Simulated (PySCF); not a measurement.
Species: C7H13BO2.
Atom-mapped SMILES: `[CH3:1][CH2:2][C@:3]12[CH2:4][C@:5]([B:6]([OH:7])[OH:8])([CH2:9]1)[CH2:10]2` (hydrogens: H11, H12, H13 on C1; H14, H15 on C2; H16, H17 on C4; H18 on O7; H19 on O8; H20, H21 on C9; H22, H23 on C10)

Torsions of this conformer, `[CH3:1][CH2:2][C@:3]12[CH2:4][C@:5]([B:6]([OH:7])[OH:8])([CH2:9]1)[CH2:10]2`: C1–C2–C3–C4 -179°, C4–C5–B6–O7 -164°, H–O7–B6–C5 -179°, H–O8–B6–C5 -2°.

The closed-shell ground state was solved at several levels (PySCF, density fitting, gas phase, non-relativistic). One conformer (not necessarily the lowest) at the PBE0-D3(BJ)/def2-SVP geometry, without solvent, vibrations or thermal averaging.

```csv
level,basis functions,total energy (Eh),HOMO (eV),LUMO (eV),gap (eV),dipole (D)
PBE0/pcSseg-1,235,-449.3457,-7.78,1.11,8.89,1.31
PBE0/def2-SVPD,310,-449.1041,-7.81,0.09,7.90,1.30
```

Estimate the row for CAM-B3LYP/pcSseg-1, a basis of 235 functions; the other rows only guide the guess.

Total energy -449.6439 Eh, HOMO -9.17 eV, LUMO 1.98 eV, gap 11.15 eV, dipole 1.33 D.

Over all these levels, which gives the widest orbital gap and which the narrowest?

CAM-B3LYP/pcSseg-1 (range-separated hybrid) has the widest, 11.15 eV, and PBE0/def2-SVPD (global hybrid, 25 % exact exchange) the narrowest, 7.90 eV. Functional and basis both differ between the two, so the spread mixes both effects.

How far do the dipole and the HOMO energy spread over the levels?

The dipole runs from 1.30 to 1.33 D (mean 1.31 D) and the HOMO from -9.17 to -7.78 eV.

Wall times with 23 atoms in the input: PBE0/pcSseg-1 NMR shielding, 40 s; CAM-B3LYP/pcSseg-1 NMR shielding, 53 s; TDDFT PBE0/def2-SVPD, 7.9 min. They ran on one thread of Arm Neoverse V2. Each time covers all that its run computed. The hosts were shared with other jobs.
